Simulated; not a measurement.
Reaction (hydrogenolysis of the As–N bond): `C#CN[AsH][SiH3]` + H₂ → `[SiH3][AsH2]` + `C#CN`

Gas-phase electronic energies from the program, PBE0-D4/def2-TZVP geometries. CBS: MP2 limit from def2 TZ/QZ plus the TZ coupled-cluster correction, frozen cores. This one scheme is used for every species. Functionals use def2-TZVPP. B3LYP here is the variant with VWN-RPA as its local correlation; programs differ in this. HSE06 is defined as in plane-wave codes. For As outer-core shells are correlated without core-valence functions, which leaves a few kJ/mol of doubt a bond. Scalar relativity is left out up to krypton. Each species was taken in one conformer, which may not be the lowest.

`C#CN[AsH][SiH3]`:

Cartesian coordinates in Å:
```
C 2.721 -0.885 -1.031
C 1.796 -0.847 -0.261
N 0.755 -0.850 0.575
As -0.967 -1.073 -0.152
Si -1.663 1.201 -0.017
H 3.548 -0.927 -1.696
H 0.848 -0.239 1.374
H -1.618 -1.406 1.188
H -1.213 1.802 1.269
H -1.059 1.954 -1.144
H -3.147 1.270 -0.106
```

H₂:

Cartesian coordinates in Å:
```
H 0.191 0.292 -0.131
H -0.191 -0.292 0.131
```

`[SiH3][AsH2]`:

Cartesian coordinates in Å:
```
Si 0.829 -0.207 -0.113
As -1.471 0.112 -0.565
H 1.610 0.603 -1.083
H 1.148 -1.643 -0.319
H 1.217 0.183 1.267
H -1.458 1.498 0.066
H -1.875 -0.545 0.748
```

`C#CN`:

Cartesian coordinates in Å:
```
C -0.926 0.264 -1.078
C -0.108 0.031 -0.229
N 0.851 -0.240 0.672
H -1.653 0.470 -1.825
H 1.142 0.545 1.235
H 0.694 -1.069 1.225
```

```tsv
level	ΔE (kJ/mol)	difference from CCSD(T)/CBS
LDA (SPW92)	-64.6	-2.9
PBE-D4	-55.6	6.1
revPBE-D4	-47.4	14.3
BLYP-D4	-46.6	15.1
r2SCAN-D4	-61.1	0.6
B97M-V	-64.2	-2.5
PBE0-D4	-63.8	-2.1
B3LYP-D4	-55.5	6.2
r2SCAN0-D4	-67.2	-5.5
HSE06-D4	-63.8	-2.1
BHLYP-D4	-63.1	-1.4
CAM-B3LYP-D4	-62.7	-1.0
ωB97X-V	-62.7	-1.0
ωB97M-V	-62.9	-1.2
B2PLYP	-63.2	-1.5
PBE-QIDH	-66.6	-4.9
PBE	-64.2	-2.5
revPBE	-65.7	-4.0
BLYP	-63.7	-2.0
r2SCAN	-63.5	-1.8
B3LYP	-69.1	-7.4
r2SCANh	-66.3	-4.6
r2SCAN0	-70.2	-8.5
HSE06	-71.1	-9.4
BHLYP	-75.0	-13.3
CAM-B3LYP	-70.8	-9.1
LC-ωPBE	-73.2	-11.5
RPA@PBE/def2-TZVPP	-57.5	4.2
HF/def2-SVP	-92.6	-30.9
CCSD/def2-SVP	-78.4	-16.7
CCSD(T)/def2-SVP	-73.3	-11.6
HF/def2-TZVPP	-83.4	-21.7
MP2/def2-TZVPP	-53.4	8.3
CCSD/def2-TZVPP	-67.0	-5.3
CCSD(T)/def2-TZVPP	-60.9	0.8
HF/def2-QZVPP	-83.1	-21.4
SCS-MP2/def2-QZVPP	-56.9	4.8
HF/CBS(def2)	-83.0	-21.3
MP2/CBS(def2)	-54.2	7.5
CCSD/CBS(def2)	-67.8	-6.1
CCSD(T)/CBS	-61.7	0
```

Question: What do rigid-rotor, harmonic-oscillator terms from PBE0-D4/def2-TZVP frequencies (298.15 K, 1 bar) make of the CCSD(T)/CBS value? (An estimate is asked.)

Answer: The calculation gave: ΔZPE = +17.8 kJ/mol, ΔH = -48.9 kJ/mol, ΔS = 34 J/(mol·K), ΔG = -59.0 kJ/mol. Modes under 50 cm⁻¹ make the entropy rough.

Largest T1 diagnostic among the species: 0.013.

From PBE to PBE0 (25 % exact exchange), in def2-TZVPP and without D4, ΔE moves by −7.3 kJ/mol. In def2-TZVPP, CCSD(T) changes the Hartree–Fock value by +22.5 kJ/mol (the triples alone add +6.1 kJ/mol) and MP2 changes it by +30.0 kJ/mol. The D4 term adds +13.6 kJ/mol with B3LYP and +7.6 kJ/mol with PBE0; it sums over pairs of atoms, weighted by their polarisabilities, and B3LYP, whose exchange is more repulsive, gets the larger term.

CCSD(T)/CBS has its own doubt, a few kJ/mol and more with outer-core shells, so smaller differences from it don't rank the levels.

Wall-clock times of runs on species here (2 to 11 atoms): HSE06-D4/def2-TZVPP single point, 0.6 s on 2 threads; PBE-D4/def2-TZVPP single point (4 runs), 0.1 to 3 s each on 2 to 4 threads; B3LYP-D4/def2-TZVPP single point (4 runs), 0.1 to 7 s each on 2 to 4 threads; LC-wPBE/def2-TZVPP single point (2 runs), 1.1 to 3.7 s each on 4 threads; PBE0-D4/def2-TZVP relaxation (4 runs), 0.15 to 49 s each on 2 to 4 threads; CCSD(T)/def2-QZVPP single point (2 runs), 0.15 s to 2.9 min each on 2 threads. They ran on AMD EPYC 7R43 or Arm Neoverse V1 (where recorded). Some hosts were shared, so the times are rough. The program was a development build.
